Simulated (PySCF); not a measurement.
## How methods differ on the ionisation energy of U⁸⁵⁺

U⁸⁵⁺ [He] 2s2 2p3 (4S) → U⁸⁶⁺ [He] 2s2 2p2 (3P), as a difference of total energies. All numbers are calculated (PySCF 2.14, the non-relativistic Hamiltonian (point nucleus), in an even-tempered Gaussian basis (17 s from 75 bohr⁻², ratio 2.2; 10 p from 97 bohr⁻², ratio 2.2; 5 d from 360 bohr⁻², ratio 2.4; 5 f from 530 bohr⁻², ratio 2.4; 4 g from 800 bohr⁻², ratio 2.4)). Correlated levels: nothing frozen; virtual orbitals above 40 to 60 times the deepest correlated orbital energy dropped. The calculations carry no spin-orbit coupling.

| method | ionisation energy (eV) |
| --- | --- |
| UHF | 26108.6 |
| LDA | 26097.1 |
| PBE | 26100.1 |
| PBE0 | 26102.6 |
| r2SCAN | 26108.2 |
| TPSSh | 26100.7 |
| r2SCANh | 26108.4 |
| MP2 (all electrons) | 26105.8 |
| SCS-MP2 (all electrons) | 26104.8 |

Task: How much does correlation contribute at MP2 (all electrons)?

Result: 26105.8 − (26108.6) = -2.8 eV, measured against UHF.

Spin-orbit coupling is strong in these open shells (close to jj coupling). The scalar numbers leave it out and a first-order estimate fails, so it can dominate the gap to the real levels.

All relativistic terms are absent from these numbers, so their closeness to the reference says little about the methods.

For comparison: 26590 ± 220 eV (theoretical estimate listed by NIST; NIST Atomic Spectra Database, ionization energies).
